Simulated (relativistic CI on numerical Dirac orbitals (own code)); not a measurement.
## Md4+ (5f11) in a crystal field

Calculated by Dirac-Coulomb-Breit CI, separate exchange-only KLI orbitals for each configuration, QED by a radiative potential, valence Slater integrals scaled by 0.8, one configuration in a parametric crystal field (own radial code).

Field parameters in Wybourne normalisation; cubic f-shell fields have B⁴₄ = √(5/14) B⁴₀ and B⁶₄ = −√(7/2) B⁶₀. The field is a parameter set, without covalency.

S and J are read from ⟨S²⟩ = S(S + 1) and ⟨J²⟩ = J(J + 1) of each level; they are not fictitious spins.

D3h, B20 = -1050, B40 = 380, B60 = -2880, B66 = -1030 cm⁻¹, the lowest 10 levels:

```tsv
E (cm⁻¹)	Degeneracy	S	J
0.0	2	1.41	7.50
59.0	2	1.41	7.50
129	2	1.41	7.50
460	2	1.41	7.50
523	2	1.41	7.50
747	2	1.41	7.50
830	2	1.41	7.50
1030	2	1.41	7.50
9568	2	0.99	4.51
9585	2	0.99	4.51
```

Principal g values of the ground doublet: 4.78, 7.63, 7.63.

Oh, B40 = -1940, B60 = 660 cm⁻¹, the lowest 16 levels:

```
E (cm⁻¹)  Degeneracy  Irrep     S     J
     0.0           2     Γ7  1.41  7.50
    53.3           2     Γ6  1.41  7.50
    64.5           4     Γ8  1.41  7.50
     526           4     Γ8  1.41  7.50
     571           4     Γ8  1.41  7.50
    9427           2     Γ6  0.99  4.51
    9635           4     Γ8  0.99  4.50
    9769           4     Γ8  1.00  4.51
   11736           2     Γ6  1.01  5.50
   11801           4     Γ8  1.02  5.50
   11988           2     Γ7  1.01  5.51
   12112           4     Γ8  1.01  5.49
   14922           4     Γ8  1.45  6.35
   14947           2     Γ7  1.47  6.49
   15023           4     Γ8  1.22  4.62
   15162           2     Γ7  1.47  6.50
```

Principal g values of the ground doublet: 6.73, 6.73, 6.73.

C2v, B20 = -890, B22 = -930, B40 = -530, B42 = -1160, B44 = -1000, B60 = -1010, B62 = -340, B64 = -1830, B66 = -1510 cm⁻¹, the lowest 10 levels:

| E (cm⁻¹) | Degeneracy | S | J |
| --- | --- | --- | --- |
| 0.0 | 2 | 1.41 | 7.50 |
| 280 | 2 | 1.41 | 7.50 |
| 364 | 2 | 1.42 | 7.50 |
| 771 | 2 | 1.41 | 7.50 |
| 813 | 2 | 1.41 | 7.50 |
| 1064 | 2 | 1.41 | 7.50 |
| 1180 | 2 | 1.41 | 7.49 |
| 1277 | 2 | 1.41 | 7.50 |
| 9766 | 2 | 1.00 | 4.55 |
| 9830 | 2 | 0.98 | 4.51 |

Principal g values of the ground doublet: 1.38, 8.86, 9.75.

The next free-ion level lies 9357 cm⁻¹ above the lowest; the field splits the ground level into components whose J stays near 15/2 as long as their spread is small against that gap.

Levels of this model without a field, named by their leading LS term (the scale mimics covalency, so terms lie below those of the real free ion): ⁴I°15/2 0, ²G°9/2 9357, ²H°11/2 11638, ⁴I°13/2 14765, ²P°3/2 14836, ²H°9/2 22640, ²D°5/2 23028, ⁴G°11/2 25070 cm⁻¹.
